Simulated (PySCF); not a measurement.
Computed properties of Os(Cp)2 (C10H10Os), SMILES [Os+2].c1cc[cH-]c1.c1cc[cH-]c1 (of its parts, which are bonded in the computed structure), neutral, multiplicity 1

Os(Cp)2 (C₁₀H₁₀Os), SMILES [Os+2].c1cc[cH-]c1.c1cc[cH-]c1 (of its parts, which are bonded in the computed structure), neutral, multiplicity 1. Geometry: PBE0-D3(BJ)/def2-SVP. The multiplicity is an assumed one; no other spin state was optimised. The isomer is the one that the SMILES or the coordinates give; other isomers of the formula were not compared. The def2 effective core potentials stand for the cores of Os; spin–orbit coupling is left out. The values are those of a single conformer. All values are computed for the isolated molecule unless a solvent is named; none is compared with measurement here.

**Structure.** The optimised structure has D5h symmetry. All 57 harmonic modes at PBE0-D3(BJ)/def2-SVP (PySCF) are real, so it is a minimum.

**Vibrations.** The strongest infrared lines (harmonic, unscaled, degenerate partners summed) lie at 833 cm⁻¹ (56 km/mol, H 89 %, C 11 %), 1019 cm⁻¹ (41 km/mol, H 69 %, C 31 %), 1141 cm⁻¹ (34 km/mol, C 90 %, H 10 %). The softest mode is at 43 cm⁻¹ and the zero-point energy is 106.5 kcal/mol.

**Electronic structure.** r2SCAN/def2-SVP (PySCF) places the frontier levels at -4.89 and 0.18 eV, a gap of 5.07 eV, and gives a dipole moment of 0.00 D and a mean polarisability of 123.2 bohr³. PBE/def2-SVP (PySCF) at the same geometry gives -4.62 and -0.03 eV, so its gap is 0.48 eV narrower. An orbital gap is neither the optical nor the fundamental gap.

**Excitations.** TDA-B3LYP/def2-SVP (PySCF) has S1 at 4.62 eV (269 nm, f = 0.000, dark); the most intense of the 6 singlets computed lies at 4.62 eV (f = 0.00). Strengths of degenerate partners are summed. T1 (TDA) is at 4.22 eV, 0.40 eV under S1. TDA-PBE/def2-SVP (PySCF) puts S1 at 4.66 eV. No vertical singlet excitation falls in the visible range (under 3.1 eV).
